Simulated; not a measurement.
Values are calculated unless marked as measured or tabulated.
Species: Ni III. Configuration: [Ar] 3d6 4p2 (not the ground configuration). Code: a radial shooting solver on a logarithmic mesh with Libxc functionals. Model: non-relativistic Kohn-Sham, TPSS, spin-polarised, spherical densities, point nucleus; open shells are filled with parallel spins first; meta-GGA in the generalised Kohn-Sham scheme.

Unscreened Slater integrals over Kohn-Sham orbitals (eV). They are taken over the spin-up orbitals.

| integral | value |
|---|---|
| F0(4p,4p) | 9.9571 |
| F2(4p,4p) | 5.3354 |
| F0(4p,3d) | 12.734 |
| F2(4p,3d) | 2.8857 |
| G1(4p,3d) | 1.0778 |
| G3(4p,3d) | 0.96158 |
| F0(4p,3p) | 12.860 |
| F2(4p,3p) | 2.5832 |
| G0(4p,3p) | 0.64972 |
| G2(4p,3p) | 0.75531 |
| F0(4p,3s) | 12.890 |
| G1(4p,3s) | 0.73278 |
| F0(3d,3d) | 29.566 |
| F2(3d,3d) | 13.957 |
| F4(3d,3d) | 8.7396 |
| F0(3d,3p) | 30.754 |
| F2(3d,3p) | 14.732 |
| G1(3d,3p) | 18.079 |
| G3(3d,3p) | 11.089 |
| F0(3d,3s) | 31.202 |
| G2(3d,3s) | 13.774 |
| F0(3p,3p) | 32.281 |
| F2(3p,3p) | 16.216 |
| F0(3p,3s) | 32.749 |
| G1(3p,3s) | 21.728 |
| F0(3s,3s) | 33.264 |

Derived for the open shells (J is the average intra-shell exchange parameter used in DFT+U). 3d: Racah B = F2/49 - 5 F4/441 = 0.1857 eV, C = 35 F4/441 = 0.6936 eV, C/B = 3.73, F4/F2 = 0.626, J = (F2 + F4)/14 = 1.621 eV. 4p: J = F2/5 = 1.067 eV; in LS coupling 1D lies 6 F2/25 = 1.280 eV above 3P.

Timing: the run behind this took 0.2 s (wall time) on one thread (processor not recorded).
